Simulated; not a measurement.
Geometry (Å), basis def2-TZVPD:
```xyz
2

C      0.00000     0.00000    -0.63473
C      0.00000     0.00000     0.63473
```

Output of a run of the program:

```
Functional definition: PBE0
integrals: 0.01 GiB planned
348 factors; their error is unknown
mean field: 0.12 GiB planned
mean field evaluation 1: about -2048.8962 eV, gradient 5.9e1 eV
mean field evaluation 2: about -2044.0749 eV, gradient 7.9e1 eV
mean field evaluation 4: about -2062.8903 eV, gradient 1.1e0 eV
mean field evaluation 8: about -2062.8977 eV, gradient 4.4e-2 eV
mean field evaluation 16: about -2062.8977 eV, gradient 1.4e-5 eV
mean field -2062.89768292 eV, -75.8100915650 hartree, gradient 1.4e-5 eV, S^2 0.000000; 0 other end points of the search recorded, 0 dependent functions left out
the calculation of the forces begins
reference -2062.89769782 eV, -75.8100921125 hartree; 7, 7 occupied and 67, 67 virtual orbitals, 348 factors
Total energy: -2062.89769782 eV, -75.8100921125 hartree
Atom 0 at    -0.000000    -0.000000    -0.634728 Å, force     0.000000    -0.000000     0.577567 eV/Å
Atom 1 at     0.000000     0.000000     0.634728 Å, force    -0.000000     0.000000    -0.577567 eV/Å
Dipole moment:    -0.000000     0.000000    -0.000000 e Å
```

Question: Write an input that produces this run.

Answer: One answer among several that fit: 
Input:
```yaml
crystal:
  periodic: [false, false, false]
  atoms:
    - {symbol: C, position_ang: [-0.00000000, -0.00000000, -0.63472800]}
    - {symbol: C, position_ang: [0.00000000, 0.00000000, 0.63472800]}
basis:
  gaussian:
    orbitals: def2-TZVPD
hamiltonian:
  xc: {name: PBE0}
total_charge: -2
output: {forces: true}
```
